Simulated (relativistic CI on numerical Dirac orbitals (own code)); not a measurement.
**Radial parameters of Hs47+**

Calculated at this level of theory: Dirac-Coulomb-Breit CI, KLI orbitals optimised for each configuration, model QED (radiative potential, 1s self-energy scaled to tabulated hydrogen-like ionisation energies), unscaled Slater integrals (own radial code, finite nucleus).

Slater integrals F^k, G^k are unscaled and averaged over j, outside the closed core [Kr]; ζ comes from projecting the Hamiltonian with its Breit term on Σ l·s of the shell.

- 4d10 4f14 5p: ζ(5p) = 1.1729e+06 cm⁻¹; <r>(5p) = 0.4862, <r^2>(5p) = 0.2657 (bohr units).
- 4d10 4f14 5d: ζ(5d) = 123280 cm⁻¹; <r>(5d) = 0.5185, <r^2>(5d) = 0.3032 (bohr units).
- 4d10 4f13 5s2: ζ(4f) = 70059 cm⁻¹; <r>(4f) = 0.2552, <r^2>(4f) = 0.07445 (bohr units).

Averages of the first 10 configurations, taken without configuration mixing, which lowers the lowest level and can move excited configurations by several eV; other configurations of the list can lie among them:

```csv
Configuration,Parity,States,Average energy above the lowest level (eV)
4d10 4f14 5s,even,2,0.2
4d10 4f14 5p,odd,6,250.2
4d10 4f14 5d,even,10,503.6
4d10 4f13 5s2,odd,14,366.8
4d10 4f14 5f,odd,14,716.7
4d10 4f12 5s 5p2,even,2730,1242.1
4d10 4f14 5g,even,18,902.8
4d10 4f13 5s 5p,even,168,612.6
4d10 4f13 5p2,odd,210,867.7
4d10 4f12 5s2 5p,odd,546,991.2
```

Time and hardware: the calculation behind this took 2.4 s on one thread (processor not recorded).
